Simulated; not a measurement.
## Molecular dynamics of C$_{3}$H$_{10}$ClGa

input.yaml

```yaml
crystal:
  periodic: [false, false, false]
  atoms:
    - { symbol: Ga, position_ang: [0.097654, 0.287601, -0.201861] }
    - { symbol: H, position_ang: [0.040478, -0.285469, 1.430494] }
    - { symbol: C, position_ang: [1.949883, 0.274352, -0.8874] }
    - { symbol: H, position_ang: [2.226842, -0.731069, -1.214819] }
    - { symbol: H, position_ang: [2.054429, 0.945291, -1.742568] }
    - { symbol: H, position_ang: [2.652862, 0.587778, -0.115139] }
    - { symbol: C, position_ang: [-1.687199, 0.209051, -1.06952] }
    - { symbol: H, position_ang: [-2.330987, -0.433227, -0.462532] }
    - { symbol: H, position_ang: [-2.120651, 1.210875, -1.001164] }
    - { symbol: C, position_ang: [-1.685187, -0.266918, -2.527256] }
    - { symbol: H, position_ang: [-2.694279, -0.270527, -2.946255] }
    - { symbol: H, position_ang: [-1.074192, 0.376702, -3.16469] }
    - { symbol: H, position_ang: [-1.293657, -1.28262, -2.624936] }
    - { symbol: Cl, position_ang: [-0.02186, 2.278427, 1.525187] }
    - { symbol: H, position_ang: [0.007366, 0.770754, 1.705956] }
basis:
  gaussian: { orbitals: def2-SVP }
hamiltonian:
  xc: hf
md:
  timestep: 0.5
  n_steps: 200
  ensemble: nve
  temperature: 100.0
  initial_velocities: maxwell_boltzmann
  seed: 7801
```

Run as:

```bash
$ dft run input.yaml --threads 4 --pin off --max-ram 5120MiB --backend cpu --events-out ev --progress --plain --runs-dir out
```

It starts at the highest image of a converged band. Of that band: Neighbouring images differ by up to 1.4 eV, so the band resolves the path poorly. A vibrational analysis at the climbing image gives one clearly imaginary mode, 1403i cm⁻¹, and a faint second one (29i cm⁻¹) that may be numerical noise or a soft torsion: probably a first-order saddle point.

Output, in part (one step line in 3, the closing report, with atoms numbered from 0):

```
md step     0: t =     0.00 fs  T =   100.0 K  F+E_penalty+E_count = -68073.74228386 eV  E_kin = 0.168038 eV  conserved = -68073.57424586 eV  (33 SCF iters)
md step     3: t =     1.50 fs  T =    84.0 K  F+E_penalty+E_count = -68073.71494744 eV  E_kin = 0.141127 eV  conserved = -68073.57382029 eV  (27 SCF iters)
md step     6: t =     3.00 fs  T =    63.4 K  F+E_penalty+E_count = -68073.68006886 eV  E_kin = 0.106511 eV  conserved = -68073.57355812 eV  (26 SCF iters)
md step     9: t =     4.50 fs  T =    56.6 K  F+E_penalty+E_count = -68073.66902661 eV  E_kin = 0.095121 eV  conserved = -68073.57390545 eV  (28 SCF iters)
md step    12: t =     6.00 fs  T =    44.4 K  F+E_penalty+E_count = -68073.64831193 eV  E_kin = 0.074603 eV  conserved = -68073.57370893 eV  (29 SCF iters)
md step    15: t =     7.50 fs  T =    39.7 K  F+E_penalty+E_count = -68073.64001950 eV  E_kin = 0.066655 eV  conserved = -68073.57336424 eV  (28 SCF iters)
md step    18: t =     9.00 fs  T =    64.5 K  F+E_penalty+E_count = -68073.68208876 eV  E_kin = 0.108362 eV  conserved = -68073.57372655 eV  (28 SCF iters)
md step    21: t =    10.50 fs  T =    94.8 K  F+E_penalty+E_count = -68073.73340058 eV  E_kin = 0.159348 eV  conserved = -68073.57405218 eV  (34 SCF iters)
md step    24: t =    12.00 fs  T =   109.2 K  F+E_penalty+E_count = -68073.75738977 eV  E_kin = 0.183543 eV  conserved = -68073.57384684 eV  (33 SCF iters)
md step    27: t =    13.50 fs  T =   120.2 K  F+E_penalty+E_count = -68073.77610673 eV  E_kin = 0.201954 eV  conserved = -68073.57415295 eV  (31 SCF iters)
md step    30: t =    15.00 fs  T =   116.5 K  F+E_penalty+E_count = -68073.76992281 eV  E_kin = 0.195757 eV  conserved = -68073.57416578 eV  (32 SCF iters)
md step    33: t =    16.50 fs  T =   108.4 K  F+E_penalty+E_count = -68073.75567318 eV  E_kin = 0.182220 eV  conserved = -68073.57345291 eV  (33 SCF iters)
md step    36: t =    18.00 fs  T =   139.0 K  F+E_penalty+E_count = -68073.80747751 eV  E_kin = 0.233517 eV  conserved = -68073.57396031 eV  (32 SCF iters)
md step    39: t =    19.50 fs  T =   176.4 K  F+E_penalty+E_count = -68073.87081287 eV  E_kin = 0.296363 eV  conserved = -68073.57444965 eV  (32 SCF iters)
md step    42: t =    21.00 fs  T =   182.7 K  F+E_penalty+E_count = -68073.88111758 eV  E_kin = 0.306988 eV  conserved = -68073.57412980 eV  (32 SCF iters)
md step    45: t =    22.50 fs  T =   181.2 K  F+E_penalty+E_count = -68073.87806613 eV  E_kin = 0.304508 eV  conserved = -68073.57355863 eV  (32 SCF iters)
md step    48: t =    24.00 fs  T =   208.9 K  F+E_penalty+E_count = -68073.92521458 eV  E_kin = 0.351105 eV  conserved = -68073.57410930 eV  (33 SCF iters)
md step    51: t =    25.50 fs  T =   226.8 K  F+E_penalty+E_count = -68073.95578757 eV  E_kin = 0.381052 eV  conserved = -68073.57473533 eV  (33 SCF iters)
md step    54: t =    27.00 fs  T =   202.4 K  F+E_penalty+E_count = -68073.91343881 eV  E_kin = 0.340126 eV  conserved = -68073.57331293 eV  (33 SCF iters)
md step    57: t =    28.50 fs  T =   223.5 K  F+E_penalty+E_count = -68073.94906802 eV  E_kin = 0.375632 eV  conserved = -68073.57343623 eV  (33 SCF iters)
md step    60: t =    30.00 fs  T =   283.2 K  F+E_penalty+E_count = -68074.05070720 eV  E_kin = 0.475837 eV  conserved = -68073.57487037 eV  (33 SCF iters)
md step    63: t =    31.50 fs  T =   288.9 K  F+E_penalty+E_count = -68074.05987740 eV  E_kin = 0.485464 eV  conserved = -68073.57441384 eV  (33 SCF iters)
md step    66: t =    33.00 fs  T =   268.3 K  F+E_penalty+E_count = -68074.02443339 eV  E_kin = 0.450878 eV  conserved = -68073.57355503 eV  (35 SCF iters)
md step    69: t =    34.50 fs  T =   282.7 K  F+E_penalty+E_count = -68074.04910130 eV  E_kin = 0.475074 eV  conserved = -68073.57402704 eV  (34 SCF iters)
md step    72: t =    36.00 fs  T =   300.2 K  F+E_penalty+E_count = -68074.07925463 eV  E_kin = 0.504515 eV  conserved = -68073.57473960 eV  (33 SCF iters)
md step    75: t =    37.50 fs  T =   277.4 K  F+E_penalty+E_count = -68074.03973683 eV  E_kin = 0.466154 eV  conserved = -68073.57358271 eV  (33 SCF iters)
md step    78: t =    39.00 fs  T =   285.4 K  F+E_penalty+E_count = -68074.05297706 eV  E_kin = 0.479533 eV  conserved = -68073.57344374 eV  (33 SCF iters)
md step    81: t =    40.50 fs  T =   327.3 K  F+E_penalty+E_count = -68074.12500418 eV  E_kin = 0.549985 eV  conserved = -68073.57501946 eV  (32 SCF iters)
md step    84: t =    42.00 fs  T =   305.6 K  F+E_penalty+E_count = -68074.08796085 eV  E_kin = 0.513581 eV  conserved = -68073.57437988 eV  (38 SCF iters)
md step    87: t =    43.50 fs  T =   258.8 K  F+E_penalty+E_count = -68074.00817330 eV  E_kin = 0.434940 eV  conserved = -68073.57323287 eV  (35 SCF iters)
md step    90: t =    45.00 fs  T =   267.9 K  F+E_penalty+E_count = -68074.02399424 eV  E_kin = 0.450257 eV  conserved = -68073.57373770 eV  (38 SCF iters)
md step    93: t =    46.50 fs  T =   299.0 K  F+E_penalty+E_count = -68074.07714444 eV  E_kin = 0.502400 eV  conserved = -68073.57474411 eV  (38 SCF iters)
md step    96: t =    48.00 fs  T =   287.4 K  F+E_penalty+E_count = -68074.05675004 eV  E_kin = 0.482887 eV  conserved = -68073.57386346 eV  (38 SCF iters)
md step    99: t =    49.50 fs  T =   291.2 K  F+E_penalty+E_count = -68074.06277471 eV  E_kin = 0.489347 eV  conserved = -68073.57342775 eV  (38 SCF iters)
md step   102: t =    51.00 fs  T =   331.9 K  F+E_penalty+E_count = -68074.13272433 eV  E_kin = 0.557735 eV  conserved = -68073.57498969 eV  (38 SCF iters)
md step   105: t =    52.50 fs  T =   315.7 K  F+E_penalty+E_count = -68074.10484922 eV  E_kin = 0.530566 eV  conserved = -68073.57428278 eV  (38 SCF iters)
md step   108: t =    54.00 fs  T =   282.5 K  F+E_penalty+E_count = -68074.04781233 eV  E_kin = 0.474679 eV  conserved = -68073.57313370 eV  (27 SCF iters)
md step   111: t =    55.50 fs  T =   310.7 K  F+E_penalty+E_count = -68074.09599386 eV  E_kin = 0.522140 eV  conserved = -68073.57385366 eV  (37 SCF iters)
md step   114: t =    57.00 fs  T =   351.5 K  F+E_penalty+E_count = -68074.16569256 eV  E_kin = 0.590727 eV  conserved = -68073.57496526 eV  (37 SCF iters)
md step   117: t =    58.50 fs  T =   332.5 K  F+E_penalty+E_count = -68074.13275482 eV  E_kin = 0.558709 eV  conserved = -68073.57404604 eV  (37 SCF iters)
md step   120: t =    60.00 fs  T =   318.6 K  F+E_penalty+E_count = -68074.10865591 eV  E_kin = 0.535411 eV  conserved = -68073.57324474 eV  (28 SCF iters)
md step   123: t =    61.50 fs  T =   357.2 K  F+E_penalty+E_count = -68074.17484441 eV  E_kin = 0.600166 eV  conserved = -68073.57467822 eV  (37 SCF iters)
md step   126: t =    63.00 fs  T =   362.4 K  F+E_penalty+E_count = -68074.18327655 eV  E_kin = 0.609025 eV  conserved = -68073.57425181 eV  (38 SCF iters)
md step   129: t =    64.50 fs  T =   351.7 K  F+E_penalty+E_count = -68074.16433672 eV  E_kin = 0.590934 eV  conserved = -68073.57340256 eV  (38 SCF iters)
md step   132: t =    66.00 fs  T =   380.7 K  F+E_penalty+E_count = -68074.21369618 eV  E_kin = 0.639639 eV  conserved = -68073.57405743 eV  (38 SCF iters)
md step   135: t =    67.50 fs  T =   405.0 K  F+E_penalty+E_count = -68074.25548528 eV  E_kin = 0.680576 eV  conserved = -68073.57490918 eV  (38 SCF iters)
md step   138: t =    69.00 fs  T =   371.4 K  F+E_penalty+E_count = -68074.19803880 eV  E_kin = 0.624084 eV  conserved = -68073.57395446 eV  (36 SCF iters)
md step   141: t =    70.50 fs  T =   351.8 K  F+E_penalty+E_count = -68074.16413270 eV  E_kin = 0.591091 eV  conserved = -68073.57304127 eV  (27 SCF iters)
md step   144: t =    72.00 fs  T =   400.0 K  F+E_penalty+E_count = -68074.24668794 eV  E_kin = 0.672082 eV  conserved = -68073.57460587 eV  (39 SCF iters)
md step   147: t =    73.50 fs  T =   420.5 K  F+E_penalty+E_count = -68074.28120947 eV  E_kin = 0.706674 eV  conserved = -68073.57453498 eV  (38 SCF iters)
md step   150: t =    75.00 fs  T =   405.7 K  F+E_penalty+E_count = -68074.25539269 eV  E_kin = 0.681667 eV  conserved = -68073.57372611 eV  (38 SCF iters)
md step   153: t =    76.50 fs  T =   408.5 K  F+E_penalty+E_count = -68074.26042870 eV  E_kin = 0.686449 eV  conserved = -68073.57397990 eV  (38 SCF iters)
md step   156: t =    78.00 fs  T =   414.3 K  F+E_penalty+E_count = -68074.27058709 eV  E_kin = 0.696103 eV  conserved = -68073.57448427 eV  (38 SCF iters)
md step   159: t =    79.50 fs  T =   391.2 K  F+E_penalty+E_count = -68074.23130308 eV  E_kin = 0.657409 eV  conserved = -68073.57389396 eV  (37 SCF iters)
md step   162: t =    81.00 fs  T =   385.7 K  F+E_penalty+E_count = -68074.22131187 eV  E_kin = 0.648082 eV  conserved = -68073.57323019 eV  (37 SCF iters)
md step   165: t =    82.50 fs  T =   430.7 K  F+E_penalty+E_count = -68074.29839794 eV  E_kin = 0.723680 eV  conserved = -68073.57471819 eV  (34 SCF iters)
md step   168: t =    84.00 fs  T =   435.0 K  F+E_penalty+E_count = -68074.30554973 eV  E_kin = 0.730911 eV  conserved = -68073.57463851 eV  (38 SCF iters)
md step   171: t =    85.50 fs  T =   394.8 K  F+E_penalty+E_count = -68074.23716462 eV  E_kin = 0.663443 eV  conserved = -68073.57372118 eV  (38 SCF iters)
md step   174: t =    87.00 fs  T =   375.3 K  F+E_penalty+E_count = -68074.20438978 eV  E_kin = 0.630696 eV  conserved = -68073.57369333 eV  (38 SCF iters)
md step   177: t =    88.50 fs  T =   382.5 K  F+E_penalty+E_count = -68074.21706194 eV  E_kin = 0.642807 eV  conserved = -68073.57425525 eV  (38 SCF iters)
md step   180: t =    90.00 fs  T =   377.3 K  F+E_penalty+E_count = -68074.20820610 eV  E_kin = 0.633926 eV  conserved = -68073.57428033 eV  (38 SCF iters)
md step   183: t =    91.50 fs  T =   363.9 K  F+E_penalty+E_count = -68074.18501869 eV  E_kin = 0.611465 eV  conserved = -68073.57355377 eV  (34 SCF iters)
md step   186: t =    93.00 fs  T =   377.7 K  F+E_penalty+E_count = -68074.20927144 eV  E_kin = 0.634732 eV  conserved = -68073.57453956 eV  (37 SCF iters)
md step   189: t =    94.50 fs  T =   363.1 K  F+E_penalty+E_count = -68074.18453869 eV  E_kin = 0.610223 eV  conserved = -68073.57431597 eV  (37 SCF iters)
md step   192: t =    96.00 fs  T =   328.5 K  F+E_penalty+E_count = -68074.12544742 eV  E_kin = 0.551929 eV  conserved = -68073.57351858 eV  (37 SCF iters)
md step   195: t =    97.50 fs  T =   328.6 K  F+E_penalty+E_count = -68074.12593856 eV  E_kin = 0.552243 eV  conserved = -68073.57369518 eV  (37 SCF iters)
md step   198: t =    99.00 fs  T =   353.4 K  F+E_penalty+E_count = -68074.16824671 eV  E_kin = 0.593846 eV  conserved = -68073.57440075 eV  (37 SCF iters)
md step   200: t =   100.00 fs  T =   357.3 K  F+E_penalty+E_count = -68074.17510720 eV  E_kin = 0.600390 eV  conserved = -68073.57471726 eV  (34 SCF iters)
Total energy: -68074.17510720 eV, -2501.6797928564 hartree
Atom 0 at     0.124157    -0.171696    -0.274548 Å, force    -0.005892     0.271462    -0.353722 eV/Å
Atom 1 at     0.250025    -1.403885     0.739393 Å, force    -0.183836     0.313841    -0.092022 eV/Å
Atom 2 at     1.744829     0.706603    -1.031890 Å, force     0.427789    -0.785158    -0.691544 eV/Å
Atom 3 at     2.588516     0.008284    -1.191626 Å, force    -0.316946     0.328256     0.068698 eV/Å
Atom 4 at     1.521786     1.198809    -1.992555 Å, force    -0.023459    -0.230897     0.267039 eV/Å
Atom 5 at     2.088955     1.478562    -0.369853 Å, force     0.289386     0.523259     0.523632 eV/Å
Atom 6 at    -1.493053     0.582023    -1.202160 Å, force    -0.474327    -0.341825     0.479244 eV/Å
Atom 7 at    -2.416139     0.642033    -0.598061 Å, force     0.276391    -0.443441    -0.243452 eV/Å
Atom 8 at    -1.267885     1.627593    -1.407453 Å, force     0.205263     0.119929    -0.164340 eV/Å
Atom 9 at    -1.709334    -0.168888    -2.533332 Å, force     0.027465    -0.549623     0.077747 eV/Å
Atom 10 at    -2.645285     0.119652    -3.013543 Å, force     0.018098     0.044219    -0.143237 eV/Å
Atom 11 at    -0.889555     0.022310    -3.228208 Å, force    -0.033845     0.245920    -0.094925 eV/Å
Atom 12 at    -1.723697    -1.276512    -2.448089 Å, force    -0.207209     0.543057     0.273448 eV/Å
Atom 13 at    -0.069677     2.777847     1.784510 Å, force    -0.094985     0.157297    -0.235417 eV/Å
Atom 14 at     0.227638     1.914243     2.656628 Å, force     0.096107    -0.196295     0.328851 eV/Å
Dipole moment:     0.008022    -0.016217     0.279784 e Å
```

All steps were run. The conserved energy stayed within 0.086 meV per atom of its start (net change -0.031 meV per atom), so the integration is sound. The kinetic energy rose, since the run started high on the potential surface and went downhill. It ends in pieces (C3H9Ga + ClH), so much of that is their flight and rotation, not heat. A run of 0.1 ps of so small a system gives no equilibrium averages. The orbitals stay closed-shell, which can raise the energy where a bond breaks towards radicals; this wasn't checked here.

Between its relaxed ends the band would form Ga1–Cl14, H2–H15 and break Ga1–H2, Cl14–H15. These pairs go: Ga1–Cl14 2.64 → 3.60 Å, H2–H15 1.09 → 3.83 Å, Ga1–H2 1.73 → 1.60 Å, Cl14–H15 1.52 → 1.26 Å. In the last frame they stand as before the step (other bonds may differ from the relaxed reactants and products). It ends as C3H9Ga + ClH. Pairs count as bonded within 1.25 times the sum of covalent radii (0.12 Å more for H–H).

Last frame:

```xyz
15
Properties=species:S:1:pos:R:3
Ga 0.124 -0.172 -0.275
H 0.250 -1.404 0.739
C 1.745 0.707 -1.032
H 2.588 0.008 -1.192
H 1.522 1.199 -1.993
H 2.089 1.479 -0.370
C -1.493 0.582 -1.202
H -2.416 0.642 -0.598
H -1.268 1.628 -1.407
C -1.709 -0.169 -2.533
H -2.645 0.120 -3.014
H -0.890 0.022 -3.228
H -1.724 -1.276 -2.448
Cl -0.070 2.778 1.784
H 0.228 1.914 2.657
```

Time of the run: 5.1 min on 4 threads of Arm Neoverse V2 (shared host), peak memory 0.42 GiB.
